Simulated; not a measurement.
Abridged output of a molecular run:

```
Functional definition: HF
1878 factors; integrals over basis functions are off by at most 1.5e-3 eV
mean field evaluation 1: about -15540.6414 eV, gradient 5.8e1 eV
mean field evaluation 2: about -15540.8811 eV, gradient 5.8e1 eV
mean field evaluation 4: about -15548.1401 eV, gradient 5.2e0 eV
mean field evaluation 8: about -15548.2396 eV, gradient 1.0e-1 eV
mean field -15548.23960324 eV, -571.3872664438 hartree, gradient 1.5e-6 eV, S^2 0.000000; 0 other end points of the search recorded, 0 dependent functions left out
11 core orbitals not correlated: weight in the atoms' cores, before any rotation towards them, 1.000 or more for the frozen orbitals, at most 0.000 for the correlated occupied ones
reference -15548.23960324 eV, -571.3872664438 hartree; 29, 29 occupied and 139, 139 virtual orbitals, 1878 factors
second order -33.43760376 eV of doubles, -0.00000000 eV of singles
cycle   1  -34.10450791 eV  change   -6.7e-1 eV  update   1.5e-1
cycle   2  -34.98150341 eV  change   -8.8e-1 eV  update   4.8e-2
cycle   3  -35.26805636 eV  change   -2.9e-1 eV  update   2.9e-2
cycle   4  -35.26691608 eV  change    1.1e-3 eV  update   8.4e-3
cycle   5  -35.26019043 eV  change    6.7e-3 eV  update   4.1e-3
cycle   6  -35.26115424 eV  change   -9.6e-4 eV  update   1.4e-3
cycle   7  -35.26049142 eV  change    6.6e-4 eV  update   5.0e-4
cycle   8  -35.26021334 eV  change    2.8e-4 eV  update   1.6e-4
cycle   9  -35.26026334 eV  change   -5.0e-5 eV  update   6.9e-5
cycle  10  -35.26028498 eV  change   -2.2e-5 eV  update   2.5e-5
perturbative correction -0.99640070 eV, -0.0366170504 hartree
Total energy: -15584.49628892 eV, -572.7196750668 hartree
```

Its atoms:

Z-matrix (Å, degrees):
```
C
O 1 1.407
H 1 1.098 2 112.7
H 1 1.097 2 112.8 3 -122.2
H 1 1.095 2 108.1 3 118.9
In 2 1.974 1 122.1 3 62.8
O 6 1.974 2 119.4 1 0.3
O 6 1.977 2 117.5 1 -179.7
C 7 1.414 6 119.9 2 179.5
H 8 0.961 6 111.8 2 -0.0
C 9 1.517 7 111.4 6 62.8
C 9 1.517 7 111.4 6 -62.8
H 9 1.099 7 105.0 6 -180.0
H 11 1.097 9 110.4 7 -66.6
H 11 1.093 9 111.4 7 174.2
H 11 1.092 9 110.4 7 53.7
H 12 1.093 9 111.4 7 -174.1
H 12 1.092 9 110.4 7 -53.7
H 12 1.097 9 110.4 7 66.7
```

Question: Which basis set was used?
A. def2-QZVPP
B. def2-TZVPP
C. def2-SVP
D. cc-pV(Q+d)Z

Answer: C. It gives 179 functions.

Question: Write the keys of the input that set method, charge and spin (a neutral closed shell needs none for the last two).

Answer: 
```yaml
correlation: {method: ccsd_t}
```

Wall-clock times of runs on this molecule (19 atoms): CCSD(T)/def2-SVP single point, 23 s; CCSD(T)/def2-TZVPP single point, 41 s. They ran on one NVIDIA H100 GPU, with 4 threads (processor not recorded). Some GPUs were shared with other jobs. The program was a development build.
